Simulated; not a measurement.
Species: neutral oganesson. Configuration: [Rn] 5f14 6d10 7s1 7p6 6f1 (a chosen configuration; the ground configuration is not known). Method: Dirac Kohn-Sham, BP86, spin-unpolarised, spherical densities, point nucleus; open shells are shared between the two j in proportion to 2j + 1; computed with a radial shooting solver on a logarithmic mesh with Libxc functionals.

X-ray form factor f0, the Fourier transform of the density (f0(0) = 118):

sin(theta)/lambda (1/angstrom)  f0 (electrons)
0.05                                   115.400
0.1                                    111.439
0.15                                   106.124
0.2                                    100.529
0.25                                    95.141
0.3                                     90.093
0.4                                     81.002
0.5                                     73.147
0.6                                     66.420
0.8                                     55.730
1                                       47.743
1.25                                    40.396
1.5                                     35.026
2                                       27.231

Run time: the calculation behind this took 0.7 s of wall time on one thread (processor not recorded).
